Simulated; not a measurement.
Values are calculated unless marked as measured or tabulated.
Cm91+, configuration [He] 2s2 2p1. Code: a radial shooting solver on a logarithmic mesh with Libxc functionals. Model: scalar-relativistic Kohn-Sham, LDA (Slater exchange, VWN5 correlation), spin-polarised, spherical densities, finite nucleus; open shells are filled with parallel spins first (spin-orbit coupling, left out, can overturn this in heavy ions); Fermi nuclear charge, rms radius 5.8153 fm.

Unscreened Slater integrals over Kohn-Sham orbitals (cm^-1). They are taken over the spin-up orbitals.

integral        value
F0(2p,2p)     4118100
F2(2p,2p)     1938900
F0(2p,2s)     3926500
G1(2p,2s)     2282000
F0(2p,1s)     5633800
G1(2p,1s)     1084900
F0(2s,2s)     3818900
F0(2s,1s)     5481700
G0(2s,1s)      613690
F0(1s,1s)  1.6553e+07

Derived for the open shells (J is the average intra-shell exchange parameter used in DFT+U). 2p: J = F2/5 = 387800 cm^-1.

Cost: the run behind this took 0.05 s on one thread (processor not recorded).
